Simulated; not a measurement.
An input meant for HfF4 (charge 0, singlet).

```yaml
crystal:
  periodic: [false, false, false]
  atoms:
    - {symbol: Hf, position_ang: [-0.000002, -0.000127, -0.000183]}
    - {symbol: F, position_ang: [0.009461, -0.015896, 1.903255]}
    - {symbol: F, position_ang: [1.791717, 0.009553, -0.643257]}
    - {symbol: F, position_ang: [-0.903856, 1.557628, -0.616764]}
    - {symbol: F, position_ang: [-0.897310, -1.551148, -0.643051]}
basis:
  gaussian: {orbitals: def2-mTZVPP, fitting: {mean_field: cc-pVTZ-jkfit}}
hamiltonian: {xc: {name: PBE-QIDH}}
scf: {omitted_lower_state_checks: [starts]}
```

```sh
$ dft run in.yaml --threads 4 --pin off --events-out ev --progress --plain --max-ram 3916MiB
```

(1) Predict how the program answers.

Results:

(1) The program refused the input.
```
Functional definition: PBE-QIDH
Error: [file] the basis set cc-pVTZ-JKFIT has no functions for Hf
```

Timing: the run behind this (5 atoms in its input) lasted 0.05 s of wall time on 4 threads of AMD EPYC 9R45. The host was shared with other jobs. The program was a development build.
